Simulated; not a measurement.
Results of a calculation; reference values are marked as such.
All-electron atom: Ho+ in [Kr] 4d10 4f11 5s2 5p4 6s1 7s2 (not the ground configuration). Code: a radial shooting solver on a logarithmic mesh with Libxc functionals. Model: Dirac Kohn-Sham, exchange-only LDA, spin-unpolarised, spherical densities, finite nucleus; open shells are shared between the two j in proportion to 2j + 1; Fermi nuclear charge, rms radius 5.2022 fm.

Normalised radial functions P(r) = r R(r) (large component), r in bohr:

r,5s1/2,5p1/2,6s1/2
0.0007464,0.0384,0.0027,0.0157
0.0008759,0.0437,0.0032,0.0179
0.001028,0.0497,0.0038,0.0204
0.001216,0.0567,0.0046,0.0233
0.001427,0.0642,0.0056,0.0263
0.001674,0.0725,0.0067,0.0297
0.001965,0.0815,0.0082,0.0334
0.002324,0.0918,0.0101,0.0376
0.002728,0.1022,0.0123,0.0419
0.003201,0.1132,0.0151,0.0464
0.003756,0.1245,0.0187,0.0511
0.004408,0.1358,0.0231,0.0557
0.005215,0.1470,0.0289,0.0603
0.00612,0.1564,0.0358,0.0642
0.007181,0.1638,0.0444,0.0672
0.008427,0.1679,0.0550,0.0688
0.009969,0.1673,0.0685,0.0686
0.0117,0.1606,0.0841,0.0658
0.01373,0.1460,0.1024,0.0599
0.01611,0.1221,0.1234,0.0501
0.01891,0.0877,0.1467,0.0359
0.02236,0.0396,0.1728,0.0162
0.02625,-0.0167,0.1972,-0.0069
0.0308,-0.0806,0.2186,-0.0331
0.03614,-0.1469,0.2333,-0.0603
0.04275,-0.2101,0.2359,-0.0862
0.05017,-0.2529,0.2206,-0.1037
0.05888,-0.2662,0.1824,-0.1091
0.0691,-0.2384,0.1178,-0.0975
0.08108,-0.1627,0.0273,-0.0663
0.09592,-0.0343,-0.0881,-0.0135
0.1126,0.1172,-0.2015,0.0487
0.1321,0.2650,-0.2945,0.1091
0.155,0.3661,-0.3390,0.1501
0.1834,0.3751,-0.3059,0.1527
0.2152,0.2646,-0.1866,0.1060
0.2525,0.0476,0.0055,0.0156
0.2963,-0.2229,0.2285,-0.0956
0.3477,-0.4592,0.4182,-0.1903
0.4114,-0.5678,0.5072,-0.2286
0.4827,-0.4759,0.4397,-0.1811
0.5665,-0.1975,0.2217,-0.0558
0.6648,0.1976,-0.1014,0.1123
0.7864,0.6197,-0.4705,0.2758
0.9229,0.9197,-0.7659,0.3620
1.083,1.0545,-0.9448,0.3425
1.271,1.0157,-0.9821,0.2102
1.491,0.8455,-0.8911,-0.0094
1.764,0.6011,-0.7041,-0.2777
2.07,0.3760,-0.4959,-0.5045
2.43,0.2024,-0.3067,-0.6486
2.851,0.0922,-0.1645,-0.6817
3.373,0.0330,-0.0719,-0.6037
3.958,0.0099,-0.0271,-0.4619
4.645,0.0023,-0.0083,-0.3060
5.451,0.0004,-0.0020,-0.1740
6.396,0.0001,-0.0004,-0.0832
7.566,0.0000,0.0000,-0.0309
8.879,0.0000,0.0000,-0.0095
10.42,0.0000,0.0000,-0.0022
12.23,0.0000,0.0000,-0.0004
14.46,0.0000,0.0000,0.0000
16.97,0.0000,0.0000,0.0000
19.92,0.0000,0.0000,0.0000

5s1/2: eigenvalue -72.859 eV, 4 radial nodes at r = 0.0251, 0.0996, 0.260, 0.616 bohr, <r> = 1.25 bohr, 90 % of the charge inside 1.80 bohr. 5p1/2: eigenvalue -51.315 eV, 3 radial nodes at r = 0.0845, 0.251, 0.634 bohr, <r> = 1.39 bohr, 90 % of the charge inside 2.03 bohr. 6s1/2: eigenvalue -15.816 eV, 5 radial nodes at r = 0.0251, 0.0995, 0.258, 0.599, 1.48 bohr, <r> = 3.03 bohr, 90 % of the charge inside 4.34 bohr.

Time and hardware: the run behind this took 0.17 s of wall time on one thread (processor not recorded).
